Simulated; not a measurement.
The numbers below are computed, except where a source is named.
Bk LXXXIII, configuration [Ne] 3s2 3p3 (the NIST ground configuration).

Level of theory: non-relativistic Kohn-Sham, PBE, spin-polarised, spherical densities, point nucleus; open shells are filled with parallel spins first (spin-orbit coupling, left out, can overturn this in heavy ions); relativity is left out, which matters for an element this heavy (a radial shooting solver on a logarithmic mesh with Libxc functionals).

Energy parts (Ry):
total: -40227.8856
kinetic: 40226.5709
electron-nucleus: -83018.0112
Hartree: 2952.8852
exchange-correlation: -389.3305

Orbitals (lengths in bohr, moments of r in powers of bohr; r(max) is where P^2 peaks):
| orbital | occ. | eigenvalue (Ry) | r(max) | <r^4> |
|---|---|---|---|---|
| 1s up | 1 | -8808.095 | 0.01035 | 2.642e-07 |
| 1s down | 1 | -8807.029 | 0.01035 | 2.641e-07 |
| 2s up | 1 | -1985.283 | 0.05557 | 0.00003868 |
| 2s down | 1 | -1984.474 | 0.05558 | 0.00003857 |
| 2p up | 3 | -1948.151 | 0.04295 | 0.00002372 |
| 2p down | 3 | -1947.023 | 0.04297 | 0.00002368 |
| 3s up | 1 | -833.3151 | 0.1435 | 0.0009320 |
| 3s down | 1 | -829.8924 | 0.1436 | 0.0009374 |
| 3p up | 3 | -818.9759 | 0.1336 | 0.0007734 |
| 3p down | 0 | -815.4646 | 0.1336 | 0.0007774 |

The highest occupied level is 3p up at -11142.7 eV. The spin density at the nucleus is -18.74 e/bohr^3 (1s -45.20, 2s -6.94, 3s 33.40). The density falls to 0.001 e/bohr^3 at r = 0.45 bohr.

Cost: the calculation behind this took 0.08 s (wall time) on one thread (processor not recorded).
